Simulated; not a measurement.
Program: an electronic-structure code. Geometries: PBE0-D4/def2-TZVP. ΔE: electronic, gas phase. CCSD(T)/CBS adds triple-zeta CCSD(T) − MP2 to the extrapolated MP2 energy (def2 sets, frozen cores). DFT in def2-TZVPP. B3LYP here is the variant with VWN-RPA as its local correlation; programs differ in this. For Ga outer-core shells are correlated without core-valence functions, which leaves a few kJ/mol of doubt a bond. Scalar relativity is left out up to krypton. One conformer a species, not always the lowest.

`F[CH2][GaH][F]` + `CC(C)[NH][AlH2]` → `CC(C)[NH][GaH][F]` + `F[CH2][AlH2]`  (redistribution)

```json
{"level": "r2SCAN-D4", "ΔE (kJ/mol)": "50.7"}
{"level": "PBE0-D4", "ΔE (kJ/mol)": "49.2"}
{"level": "ωB97M-V", "ΔE (kJ/mol)": "50.7"}
{"level": "B3LYP", "ΔE (kJ/mol)": "54.3"}
```

Q: What does CCSD(T)/CBS give? (Best estimate.)

A: Computed: +45.8 kJ/mol. The listed levels differ from it by 4.9, 3.4, 4.9, 8.5 kJ/mol.

Largest T1 diagnostic among the species: 0.013.

In def2-TZVPP, CCSD(T) changes the Hartree–Fock value by −3.6 kJ/mol (the triples alone add −0.4 kJ/mol) and MP2 changes it by −3.6 kJ/mol.

CCSD(T)/CBS has its own doubt, a few kJ/mol and more with outer-core shells, so smaller differences from it don't rank the levels.

Wall times of runs on species here (7 to 15 atoms): PBE0-D4/def2-TZVPP single point (4 runs), 1.6 to 12 s each on 2 to 4 threads, plus one NVIDIA H100 GPU for one of the runs; PBE0-D4/def2-TZVP vibrational analysis (3 runs), 45 s to 4.3 min each on 2 to 4 threads. They ran on AMD EPYC 7R13 or Arm Neoverse V1. The hosts and some GPUs were shared, and the program was a development build.
